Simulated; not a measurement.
The numbers below are computed, except where a source is named.
Species: neutral radium. Configuration: [Hg] 6p5.5 7s2 6d0.5 (fractional occupations, a model configuration).

Code: a radial shooting solver on a logarithmic mesh with Libxc functionals. Model: Dirac Kohn-Sham, PBE, spin-unpolarised, spherical densities, point nucleus; open shells fill j = l - 1/2 first.

Energy parts (hartree):
part                       energy
total                 -25050.0184
kinetic                30050.8952
electron-nucleus      -64105.8506
Hartree                 9446.5700
exchange-correlation    -441.6330

Orbitals (lengths in bohr, moments of r in powers of bohr; <r^-3> diverges for s and p1/2):
orbital,occ.,eigenvalue (hartree),<r^-3>
1s1/2,2,-3822.840,-
2s1/2,2,-701.8340,-
2p1/2,2,-675.6034,-
2p3/2,4,-562.5372,30080
3s1/2,2,-174.0902,-
3p1/2,2,-162.2221,-
3p3/2,4,-136.4833,7319
3d3/2,4,-117.4519,1296
3d5/2,6,-112.1177,1022
4s1/2,2,-42.74216,-
4p1/2,2,-37.47764,-
4p3/2,4,-30.92541,1879
4d3/2,4,-22.47166,308.2
4d5/2,6,-21.25527,236.9
4f5/2,6,-10.19086,56.29
4f7/2,8,-9.88844,52.96
5s1/2,2,-8.92342,-
5p1/2,2,-6.96883,-
5p3/2,4,-5.53215,409.3
5d3/2,4,-2.70341,52.68
5d5/2,6,-2.49939,39.88
6s1/2,2,-1.32094,-
6p1/2,2,-0.80096,-
6p3/2,3.5,-0.58955,58.02
7s1/2,2,-0.13158,-
6d3/2,0.5,-0.06961,2.752
6d5/2,0,-0.05942,1.934
7p1/2,0,-0.05289,-
7p3/2,0,-0.03728,4.313

The highest occupied level is 6d3/2 at -1.894 eV. Summed over all electrons, <r^2> = 112.4 bohr^2, which gives a Langevin (diamagnetic) susceptibility term of -89 x 10^-6 cm^3/mol.

The calculation behind this took 0.32 s of wall time on one thread (processor not recorded).
